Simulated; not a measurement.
`[SiH3][SiH2][GeH3]` + `N[Si](F)([SiH3])Cl` → `F[Si]([SiH3])([SiH3])Cl` + `N[SiH2][GeH3]` at 400 K and 1 bar (redistribution).

Program: an electronic-structure code. Geometries: PBE0-D4/def2-TZVP. ΔE: electronic, gas phase. CCSD(T)/CBS adds triple-zeta CCSD(T) − MP2 to the extrapolated MP2 energy (def2 sets, frozen cores). For Ge outer-core shells are correlated without core-valence functions, which leaves a few kJ/mol of doubt a bond. Scalar relativity is left out up to krypton. One conformer a species, not always the lowest.

```tsv
species	CCSD(T)/CBS energy (Eh)	H − E (kJ/mol)	S (J/(mol·K))
`[SiH3][SiH2][GeH3]`	-2659.06477	206.5	405.2
`N[Si](F)([SiH3])Cl`	-1195.59251	186.2	420.6
`F[Si]([SiH3])([SiH3])Cl`	-1430.51902	187.2	452.8
`N[SiH2][GeH3]`	-2424.12162	205.8	373.9
```

H − E and S are ideal-gas, rigid-rotor, harmonic terms from PBE0-D4/def2-TZVP, for one conformer and one mirror image of each species. 1 Eh = 2625.50 kJ/mol, R = 8.31446 J/(mol·K).

By hand: ΔE, ΔH, ΔS and ΔG.

ΔE = (-1430.51902) + (-2424.12162) − (-2659.06477) − (-1195.59251) = 0.01664 Eh = 43.7 kJ/mol. Δ(H − E) = 187.2 + 205.8 − 206.5 − 186.2 = 0.3, so ΔH = 44.0 kJ/mol. ΔS = 452.8 + 373.9 − 405.2 − 420.6 = 0.9 J/(mol·K). ΔG = 44.0 − 400 × (0.9)/1000 = 43.6 kJ/mol.

By hand: the equilibrium constant, and the temperature at which ΔG would vanish if ΔH and ΔS stayed fixed.

log₁₀ K = −ΔG/(RT ln 10) = -5.7. ΔG = 0 at ΔH/ΔS = 48889 K, far beyond where these terms or the molecules hold.

The number of gas molecules stays the same, so ΔS is small and ΔH decides. A doubt of 5 kJ/mol in ΔE shifts log₁₀ K by 0.7 here. Other conformers and mirror images would add mixing entropy, several J/(mol·K) or more a flexible species. These are equilibria of isolated gas molecules and say nothing of rates. Largest T1 diagnostic: 0.013 (customary marks: 0.02 for closed shells, 0.045 for open ones).

Wall times of runs on species here (10 to 11 atoms): PBE0-D4/def2-TZVP relaxation (4 runs), 12 to 47 s each; PBE0-D4/def2-TZVP vibrational analysis (4 runs), 77 s to 2.5 min each. They ran on 2 to 4 threads of various AMD EPYC and Arm Neoverse processors. The hosts were shared with other jobs. The program was a development build.
